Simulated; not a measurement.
Program: an electronic-structure code.

Input:

```yaml
crystal:
  periodic: [false, false, false]
  atoms:
    - { symbol: B, position_ang: [-0.4195, -1.2307, 0.0573] }
    - { symbol: F, position_ang: [1.1534, -0.9575, 0.5781] }
    - { symbol: F, position_ang: [-0.3857, -2.2623, -0.7566] }
    - { symbol: F, position_ang: [-1.1473, -1.2711, 1.1582] }
    - { symbol: H, position_ang: [0.1998, 1.1302, -0.2224] }
    - { symbol: "N", position_ang: [-0.6963, 0.3229, -0.8079] }
    - { symbol: H, position_ang: [1.3933, 0.2228, 0.623] }
    - { symbol: O, position_ang: [1.1992, 1.4717, 0.4951] }
    - { symbol: H, position_ang: [-0.493, 0.1997, -1.7889] }
    - { symbol: H, position_ang: [-1.6523, 0.6187, -0.6771] }
    - { symbol: H, position_ang: [0.8486, 1.7555, 1.3412] }
magnetization:
  spin_polarized: true
basis:
  gaussian: { orbitals: "6-31G" }
hamiltonian:
  xc: revpbe
  dispersion: d4
md:
  timestep: 0.5
  n_steps: 25
  ensemble: nvt_langevin
  initial_velocities: maxwell_boltzmann
  seed: 360453
```

Run as:

```bash
$ dft run input.yaml --threads 1 --pin off --max-ram 2048MiB --backend cpu --events-out ev --progress --plain --runs-dir out
```

Q: What does the program answer?

A: The input was rejected before any iteration.

```
Error: invalid value for `md.temperature`: is required — the nvt_* ensembles, npt_langevin and the maxwell_boltzmann velocity draw need a target temperature in K
```

The revPBE-D4/6-31G dynamics run behind this (11 atoms in its input) lasted 0.03 s of wall time on one thread of Arm Neoverse V2. The host was shared, so the time is rough. The program was a development build.
